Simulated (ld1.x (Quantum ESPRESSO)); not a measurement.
## Scattering properties, PAW potential for Sc (Z = 21)

```
Element                 : Sc (Z = 21)
Generator               : ld1.x (Quantum ESPRESSO) 7.5
Type                    : PAW
Functional              : PBE
Relativity              : scalar-relativistic
Frozen core             : [Ne]
Valence charge          : 11
Reference configuration : 3s2 3p6 3d1 4s2 4p0
Partial waves           : 3s (bound): rcut 1.40, rcutus 1.80 bohr; 4s (bound): rcut 1.40, rcutus 1.80 bohr; 3p (bound): rcut 1.60, rcutus 1.70 bohr; 4p (bound, empty): rcut 1.60, rcutus 1.70 bohr; 3d (bound): rcut 1.20, rcutus 1.40 bohr; 3d channel at 1 Ry: rcut 1.20, rcutus 1.40 bohr; 4f channel at -0.05 Ry: rcut 1.15, rcutus 1.45 bohr
Local potential         : all-electron potential smoothed inside 1.10 bohr (lloc = -1)
Core correction         : Bessel-smoothed model core inside 1.15 bohr
Augmentation charge     : BESSEL, radius 0.95 bohr
```

The phase is arctan(r·u′/u) with u = r·R(r), unwrapped; energies in Ry, scanned from -6 to 5 Ry. A pole is an energy at which the radial function vanishes at the test radius. The pseudo phase is shifted by a multiple of π to meet the all-electron one at the reference energy, and phase errors are pseudo minus all-electron; the curves can meet again beyond the range given. Levels narrower than the energy grid can be missing from the lists of poles.

For each channel, where are the poles, and over which energies does the pseudopotential scatter like the atom?

```tsv
channel	radius (bohr)	reference energy (Ry)	poles, all-electron	poles, pseudo	unbroken range about the reference energy with phases within 0.05 rad	phase error 1 Ry above the reference energy (rad)
s	1.94	-0.31	-3.60	-3.60	the whole range	+0.000
p	1.94	-0.11	-1.83	-1.83	the whole range	-0.000
d	1.94	-0.24	0.85	0.85	the whole range	+0.000
f	1.94	-0.05	none	none	below 3.5	+0.000
```

The ghost test of this file was not conclusive. Its overlap operator is not positive definite in a basis up to 400 Ry (lowest eigenvalue p -0.10, f -0.89), so the file is unfit for use: the generalised eigenproblem breaks down once the basis is large enough, and its test numbers describe a broken file.

Phases in the p channel:

| E (Ry) | all-electron | pseudo |
| --- | --- | --- |
| -6.00 | 1.316 | 1.316 |
| -5.74 | 1.306 | 1.306 |
| -5.48 | 1.294 | 1.294 |
| -5.22 | 1.280 | 1.280 |
| -4.96 | 1.264 | 1.264 |
| -4.70 | 1.244 | 1.244 |
| -4.44 | 1.218 | 1.218 |
| -4.18 | 1.184 | 1.184 |
| -3.92 | 1.137 | 1.137 |
| -3.66 | 1.063 | 1.063 |
| -3.40 | 0.936 | 0.936 |
| -3.14 | 0.664 | 0.664 |
| -2.88 | -0.023 | -0.023 |
| -2.62 | -0.909 | -0.909 |
| -2.36 | -1.305 | -1.305 |
| -2.10 | -1.476 | -1.476 |
| -1.84 | -1.569 | -1.569 |
| -1.58 | -1.629 | -1.629 |
| -1.32 | -1.673 | -1.673 |
| -1.06 | -1.708 | -1.708 |
| -0.80 | -1.739 | -1.739 |
| -0.54 | -1.766 | -1.766 |
| -0.28 | -1.793 | -1.793 |
| -0.02 | -1.820 | -1.820 |
| 0.24 | -1.848 | -1.848 |
| 0.50 | -1.878 | -1.878 |
| 0.76 | -1.912 | -1.912 |
| 1.02 | -1.950 | -1.950 |
| 1.28 | -1.995 | -1.995 |
| 1.54 | -2.050 | -2.050 |
| 1.80 | -2.118 | -2.118 |
| 2.06 | -2.206 | -2.205 |
| 2.32 | -2.321 | -2.321 |
| 2.58 | -2.478 | -2.478 |
| 2.84 | -2.692 | -2.690 |
| 3.10 | -2.969 | -2.966 |
| 3.36 | -3.287 | -3.283 |
| 3.62 | -3.591 | -3.587 |
| 3.88 | -3.839 | -3.834 |
| 4.14 | -4.023 | -4.019 |
| 4.40 | -4.158 | -4.155 |
| 4.66 | -4.258 | -4.255 |
| 4.92 | -4.335 | -4.331 |

Timing: the calculation behind this needed 1.6 s of wall time on one thread (processor not recorded).
